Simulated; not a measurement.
Ideal-gas functions of `[MgH][Br]` at 400 K and 1 bar, from a frequency run at PBE0-D4/def2-TZVP.

Molar mass 105.22 g/mol, point group C∞v (symmetry number 1), electronic degeneracy 1, moments of inertia 114.1 u Å². Harmonic wavenumbers (cm⁻¹, unscaled): 307, 307, 383, 1668.

Use S(trans) = R[1.5 ln M + 2.5 ln T − 1.1517]; rotational temperatures θ = 24.2544 K / I; S(rot) = R[ln(T/σθ) + 1]; for each mode x = 1.438777 ν̃/T, S = R[x/(eˣ − 1) − ln(1 − e⁻ˣ)] and H = RT x/(eˣ − 1); 1 cm⁻¹ = 0.0119627 kJ/mol; R = 8.31446 J/(mol·K).

Problem. By hand: the entropy, in J/(mol·K).

Solution. Translation 173.0. Rotation: θ = 0.2126 K, giving 71.0. Vibration, mode by mode: 7.90, 7.90, 6.28, 0.14, in all 22.2. Electronic 0.0. Sum 266.2 J/(mol·K).

Problem. By hand: H − E and G − E in kJ/mol, counted from the electronic energy.

Solution. Zero-point energy ½ × 2665 × 0.0119627 = 15.9; thermal vibration 5.2; translation, rotation and pV give 3.5 RT = 11.6. H − E = 32.7 kJ/mol, and G − E = 32.7 − 400 × 266.2/1000 = -73.8 kJ/mol.

Vibration gives 8 % of the entropy.

Wall-clock times of runs on this molecule (3 atoms): PBE0-D4/def2-TZVP relaxation, 3.5 s; PBE0-D4/def2-TZVP vibrational analysis, 14 s. They ran on 2 threads of AMD EPYC 7R13. The hosts were shared with other jobs. The program was a development build.
